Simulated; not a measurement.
The lanthanum ion La2+, 55 electrons, occupied as [Kr] 4d10 5s2 5p5 5d1 4f1 (not the ground configuration). Method: scalar-relativistic Kohn-Sham, PBEsol, spin-polarised, spherical densities, point nucleus; open shells are filled with parallel spins first (spin-orbit coupling, left out, can overturn this in heavy ions); computed with a radial shooting solver on a logarithmic mesh with Libxc functionals.

Local quantities along the radius. ELF = 1/(1 + alpha^2) is the electron localisation function; alpha = (tau - tau_W)/tau_unif compares the Pauli kinetic energy density with that of the uniform gas (summed over spins). tau is taken from the large components.

r (bohr)	ELF	alpha
0.001026	0.999	0.02376
0.001391	0.999	0.02414
0.00187	0.999	0.02529
0.002534	0.999	0.02758
0.003434	0.999	0.03159
0.004617	0.999	0.03826
0.006257	0.997	0.05032
0.00848	0.995	0.07313
0.0114	0.986	0.1188
0.01545	0.951	0.2265
0.02094	0.803	0.4955
0.02815	0.477	1.046
0.03816	0.323	1.449
0.05171	0.508	0.9832
0.06952	0.730	0.6088
0.09422	0.678	0.6892
0.1277	0.367	1.314
0.1717	0.448	1.110
0.2327	0.742	0.5901
0.3153	0.603	0.8115
0.424	0.198	2.012
0.5746	0.665	0.7098
0.7787	0.708	0.6428
1.055	0.317	1.467
1.419	0.431	1.149
1.923	0.705	0.6474
2.606	0.427	1.158
3.504	0.081	3.364
4.749	0.010	10.17
6.436	0.001	41.95
8.653	0.000	376.0

On this mesh the ELF has minima near r = 0.038, 0.15, 0.42, 1.2 bohr, which separate the shells, and maxima near 0.0010 (1.00), 0.081 (0.75), 0.27 (0.75), 0.67 (0.76), 1.9 (0.70).

Timing: the calculation behind this needed 0.38 s of wall time on one thread (processor not recorded).
